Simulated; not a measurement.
One start relaxed at several levels (unnamed code in def2-TZVP with def2 ECPs; the program runs unrestricted): RuF4, multiplicity 3.

```xyz
5

Ru    -0.0211     0.0076    -0.0568
F      2.0732     0.0078     0.0134
F     -0.0347     1.9894     0.0291
F     -2.0324     0.0458     0.0417
F      0.0150    -2.0506    -0.0274
```
Charge 0, spin multiplicity 3.

Bonds are judged by distance (1.2 times the sum of covalent radii, 1.32 for bridging hydrogen, 1.5 where pieces are held stiffly; atoms across a flat four-ring of two O, N, S or halogen bridges, and doubly bridged s-block atoms, are not joined).

The multiplicity alone is fixed; the levels may sit in different spatial states.

```tsv
level	first stationary point	lowering from it (kcal/mol)	final structure	point group	F–Ru bonds (Å)	lowest mode (cm⁻¹)	rough cost (core-s, shared machine)
r2SCAN	minimum	0.0	same bonds, square planar	D4h	1.825	79	500
B3LYP (VWN5)	minimum	0.0	same bonds, square planar	D4h	1.830	79	400
PBE0	minimum	0.0	same bonds, square planar	D4h	1.817	64	300
```

Spin–orbit coupling is left out, which matters for heavy atoms.
r2SCAN: At this level the state lies 17.2 kcal/mol above the end found at multiplicity 5.
r2SCAN: <S²> is 2.50 against 2.00 for a pure state, so the energy is that of a mixture of spin states.
B3LYP (VWN5): At this level the state lies 14.4 kcal/mol above the end found at multiplicity 5.
B3LYP (VWN5): <S²> is 2.57 against 2.00 for a pure state, so the energy is that of a mixture of spin states.
PBE0: At this level the state lies 17.5 kcal/mol above the end found at multiplicity 5.
PBE0: <S²> is 2.62 against 2.00 for a pure state, so the energy is that of a mixture of spin states.
